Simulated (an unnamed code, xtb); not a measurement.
PBE against B3LYP (VWN5) for Si(Ph)(OMe)3, multiplicity 1. Each level is taken at its own relaxed geometries (xtb for GFN2-xTB; the unnamed code for the rest; where no basis is named, def2-SVP; DFT functionals carry a dispersion term only where D3 is named).

The structure compared is the lowest at B3LYP (VWN5) among those that both levels reach and that pass the checks made (modes over 15 cm⁻¹, clear bonding, no singlet with degenerate open orbitals and, where defined, T1 under 0.022 for singlets or 0.03 for open shells and <S²> within 0.1 of the pure value). Its geometry at B3LYP (VWN5):

```xyz
27

C     -1.0345    -2.4067    -2.2877
O     -0.6097    -1.8062    -1.0809
Si    -0.1304    -0.2379    -0.8755
O     -1.1662     0.6939    -1.7693
C     -1.0214     2.0488    -2.1285
O      1.3787     0.0888    -1.4955
C      2.6011    -0.5038    -1.1165
C     -0.1692     0.0943     0.9610
C     -0.9296    -0.7077     1.8344
C     -0.9780    -0.4328     3.2040
C     -0.2642     0.6505     3.7277
C      0.5014     1.4554     2.8781
C      0.5497     1.1760     1.5087
H     -1.5215    -3.3664    -2.0511
H     -1.7550    -1.7679    -2.8270
H     -0.1813    -2.6103    -2.9602
H     -0.0332     2.2484    -2.5798
H     -1.1466     2.7175    -1.2560
H     -1.7999     2.3048    -2.8655
H      2.5989    -1.5956    -1.2896
H      3.4104    -0.0626    -1.7207
H      2.8337    -0.3287    -0.0497
H     -1.4832    -1.5600     1.4319
H     -1.5732    -1.0671     3.8670
H     -0.3022     0.8658     4.7993
H      1.0649     2.3003     3.2840
H      1.1605     1.8091     0.8571
```
Charge 0, spin multiplicity 1.

| quantity | GFN2-xTB | PBE | B3LYP (VWN5) | PBE − B3LYP (VWN5) |
|---|---|---|---|---|
| mean C–C bond (Å) | 1.387 | 1.408 | 1.402 | +0.006 |
| mean C–H bond (Å) | 1.087 | 1.108 | 1.100 | +0.008 |
| mean C–Si bond (Å) | 1.888 | 1.870 | 1.867 | +0.003 |
| mean O–C bond (Å) | 1.403 | 1.416 | 1.411 | +0.005 |
| mean O–Si bond (Å) | 1.629 | 1.670 | 1.657 | +0.013 |
| highest mode (cm⁻¹) | 3100 | 3132 | 3194 | -62 |
| harmonic zero-point energy (kcal/mol) | 133.37 | 133.65 | 137.25 | -3.60 |

The ab initio and DFT runs are restricted. Only some starts were tried; other isomers or loose complexes may lie lower. Modes are matched by rank, not by symmetry. 

B3LYP (VWN5) is itself an approximate functional, so these are differences between two approximations. Differences are taken before rounding.
Bonds are judged by distance (1.2 times the sum of covalent radii, 1.32 for bridging hydrogen, 1.5 where pieces are held stiffly; atoms across a flat four-ring of two O, N, S or halogen bridges, and doubly bridged s-block atoms, are not joined).
